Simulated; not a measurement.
Someone proposes this structure and relaxes it. [SiH(SiH3)]+ (intended: bonds Si1–H2, Si1–Si3, Si3–H4, Si3–H5, Si3–H6), torsions set: H2-Si1-Si3-H4 = 120 deg.

```xyz
6

Si    -0.4257     1.1834     1.2532
H      0.1807     2.3551     0.5545
Si     0.0301    -0.5909    -0.1080
H      0.7974    -1.8209     0.1760
H      0.6939    -0.0327    -1.3018
H     -1.2765    -1.0939    -0.5741
```
Charge +1, spin multiplicity 2.

Method: PBE-D3(BJ)/def2-TZVP, unrestricted.

After 13 energy evaluations the energy has fallen by 0.49 eV and the intended bonds are there. The end point (C1): minimum. The set torsions now read 175°.

Final geometry:
Distances (Å): Si1–H2 1.510, Si1–Si3 2.394, Si3–H4 1.483, Si3–H5 1.493, Si3–H6 1.498; angles (°): H2–Si1–Si3 118.4, Si1–Si3–H4 108.6, Si1–Si3–H5 101.2, Si1–Si3–H6 95.9, H4–Si3–H5 117.2, H4–Si3–H6 115.9, H5–Si3–H6 114.3.

At the end point <S²> = 0.75. Bonds are judged by distance (1.2 times the sum of covalent radii, 1.32 for bridging hydrogen, 1.5 where pieces are held stiffly; atoms across a flat four-ring of two O, N, S or halogen bridges, and doubly bridged s-block atoms, are not joined).
